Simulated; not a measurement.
These are the eigenvalues of the occupied orbitals of an atom or ion with whole-number occupations (hartree). All-electron calculation, Dirac Kohn-Sham, PBE, spin-unpolarised, spherical densities, point nucleus. Program: a radial shooting solver on a logarithmic mesh with Libxc functionals.

1s1/2: -8053.051
2s1/2: -1676.420
2p1/2: -1623.227
2p3/2: -1102.008
3s1/2: -453.6443
3p1/2: -430.7760
3p3/2: -303.5201
3d3/2: -273.3633
3d5/2: -253.2588
4s1/2: -132.8491
4p1/2: -122.1470
4p3/2: -85.33221
4d3/2: -70.50647
4d5/2: -64.96328
4f5/2: -45.58058
4f7/2: -43.92620
5s1/2: -36.36288
5p1/2: -31.60407
5p3/2: -20.71852
5d3/2: -14.33006
5d5/2: -12.86614
6s1/2: -7.60034
6p1/2: -5.80485
5f5/2: -5.21826
5f7/2: -4.88291
6p3/2: -3.25977
6d3/2: -1.24534
6d5/2: -1.01677
7s1/2: -0.90328
7p1/2: -0.46220
7p3/2: -0.17469

Which element is it, and in what charge state? The configuration may be excited. Open shells, if any, are shared by 2j + 1.

Answer. Z = 117, tennessine, charge 0: Ts in [Rn] 5f14 6d10 7s2 7p5. The list shows which subshells hold electrons but not how many an open one holds; the 1s level, -8053.1 hartree, gives Z - s = 126.9 by -(Z - s)^2/2, which with screening and relativity narrows Z to a few neighbours, and the depths of the outer levels then fix element, charge and occupations together.

Run time: the run behind this took 3 s (wall time) on one thread (processor not recorded).
